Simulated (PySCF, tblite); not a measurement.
Isomers of C4H6N2S. Computed values, GFN2-xTB/tblite, gas phase, harmonic and unscaled. The method is semi-empirical: single wavenumbers can be off by several per cent or more. Modes of hydrogen on sulfur can be 10 to 20 % off. One conformer each.

Electronic energies: PBE0/pcSseg-1 single points on the GFN2-xTB geometries (PySCF, gas phase).

```
      SMILES  electronic energy, lowest = 0 (kcal/mol)
   CCc1cnns1                                      15.3
   Cc1nnsc1C                                      10.9
   CCc1cnsn1                                       0.0
Cc1n[nH]cc1S                                       0.3
 Cc1nnc(C)s1                                       0.9
```

How do GFN2-xTB zero-point energies change the relative energies?

```
      SMILES  ZPE (kcal/mol)  of it from modes above 1550 cm⁻¹  electronic (kcal/mol)  with ZPE, lowest = 0 (kcal/mol)  lowest mode (cm⁻¹)  rings
   CCc1cnsn1            61.5                              26.1                    0.0                              1.7                  38      1
Cc1n[nH]cc1S            59.5                              28.2                    0.3                              0.0                  68      1
 Cc1nnc(C)s1            60.5                              30.5                    0.9                              1.6                  84      1
   Cc1nnsc1C            60.5                              25.9                   10.9                             11.6                  32      1
   CCc1cnns1            61.3                              26.0                   15.3                             16.8                  29      1
```

The zero-point energies span 2.0 kcal/mol, from `Cc1n[nH]cc1S` to `CCc1cnsn1`. With it `Cc1n[nH]cc1S` becomes the lowest.

And how do the electronic energies of GFN2-xTB itself compare?

`CCc1cnsn1` 0.0; `Cc1n[nH]cc1S` 6.8; `Cc1nnc(C)s1` 2.6; `Cc1nnsc1C` 10.0; `CCc1cnns1` 14.6 kcal/mol, lowest = 0. Against the energies above, taken from the same isomer `CCc1cnsn1`, the largest difference is 6.5 kcal/mol.

What do entropy and thermal enthalpy add at 298.15 K and 1 bar (rigid rotor, harmonic oscillator, one conformer each)?

```csv
SMILES,point group,symmetry number,S (cal/(mol K)),H − H(0) (kcal/mol),ZPE + H − H(0) − TS (kcal/mol)
CCc1cnsn1,C1,1,83.7,4.87,41.4
Cc1n[nH]cc1S,Cs,1,85.4,5.28,39.3
Cc1nnc(C)s1,C2v,2,84.3,5.29,40.7
CCc1cnns1,C1,1,84.4,4.92,41.0
```

Not tabulated: `Cc1nnsc1C` (point group not settled).

Wall time of the runs with 13 atoms in the input, where recorded: PBE0/pcSseg-1 NMR shielding in PySCF (5 runs), 17 to 50 s each. They ran on one thread of various Arm Neoverse processors (where recorded). Each time covers all that its run computed. Some hosts were shared with other jobs.
